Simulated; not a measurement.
Trend from Sc to Lr: ionisation energy by Delta-SCF between NIST ground configurations, and size. Calculated with a radial shooting solver on a logarithmic mesh with Libxc functionals: scalar-relativistic Kohn-Sham, PBE, spin-polarised, spherical densities, point nucleus; open shells are filled with parallel spins first (spin-orbit coupling, left out, can overturn this in heavy ions).

species,configuration,IE (eV),NIST (eV),kind,-e(HOMO) (eV),outermost,<r> outermost (bohr),r at 0.001 e/bohr^3 (bohr)
Sc,[Ar] 3d1 4s2,6.461,6.561,exp.,3.512 (3d),4s,3.77,4.96
Lu,[Xe] 4f14 5d1 6s2,5.377,5.426,exp.,1.949 (5d),6s,3.68,5.06
Lr,[Rn] 5f14 7s2 7p1,3.998,4.96,exp.,2.112 (7p),7p,5.15,5.28

Reference values: NIST Atomic Spectra Database (exp. = measured, semi-emp. = semi-empirical, theory = theoretical value adopted there). Open shells are spherical and high-spin; term and fine-structure splittings are not resolved. Spin-orbit splitting is averaged out at the scalar-relativistic level.

Cost: 6 timed runs behind this took 0.21 to 0.54 s of wall time each (median 0.45 s), on one thread (processor not recorded).
